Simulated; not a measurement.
Results of a calculation; reference values are marked as such.
Cr7+, 17 electrons, occupied as [He] 2s2 2p5.5 3s2 3p5 4f0.5 (fractional occupations, a model configuration). Code: a radial shooting solver on a logarithmic mesh with Libxc functionals. Model: non-relativistic Kohn-Sham, PBE, spin-unpolarised, spherical densities, point nucleus.

Unscreened Slater integrals over Kohn-Sham orbitals (hartree). Empty in this configuration: 3d.

integral       value
F0(4f,4f)    0.43167
F2(4f,4f)    0.23237
F4(4f,4f)    0.15273
F6(4f,4f)    0.11214
F0(4f,3p)    0.54035
F2(4f,3p)    0.15724
G2(4f,3p)   0.088293
G4(4f,3p)   0.058154
F0(4f,3s)    0.54127
G3(4f,3s)   0.066646
F0(4f,2p)    0.55038
F2(4f,2p)   0.022547
G2(4f,2p)  0.0016165
G4(4f,2p)  0.0010381
F0(4f,3d)    0.53979
F2(4f,3d)    0.15012
F4(4f,3d)   0.074713
G1(4f,3d)    0.11810
G3(4f,3d)   0.069487
G5(4f,3d)   0.048076
F0(3p,3p)     1.0839
F2(3p,3p)    0.55091
F0(3p,3s)     1.0890
G1(3p,3s)    0.72464
F0(3p,2p)     1.4530
F2(3p,2p)    0.31613
G0(3p,2p)    0.12568
G2(3p,2p)    0.13297
F0(3p,3d)     1.0900
F2(3p,3d)    0.53697
G1(3p,3d)    0.63599
G3(3p,3d)    0.40427
F0(3s,3s)     1.0955
F0(3s,2p)     1.4455
G1(3s,2p)    0.12945
F0(3s,3d)     1.0964
G2(3s,3d)    0.49147
F0(2p,2p)     3.5437
F2(2p,2p)     1.6719
F0(2p,3d)     1.4577
F2(2p,3d)    0.34246
G1(2p,3d)    0.27636
G3(2p,3d)    0.15760
F0(3d,3d)     1.1092
F2(3d,3d)    0.55379
F4(3d,3d)    0.35367

Derived for the open shells (J is the average intra-shell exchange parameter used in DFT+U). 2p: J = F2/5 = 0.3344 hartree. 3p: J = F2/5 = 0.1102 hartree. 4f: F4/F2 = 0.657, F6/F2 = 0.483, J = (286 F2 + 195 F4 + 250 F6)/6435 = 0.01931 hartree.

Cost: the calculation behind this took 0.1 s of wall time on one thread (processor not recorded).
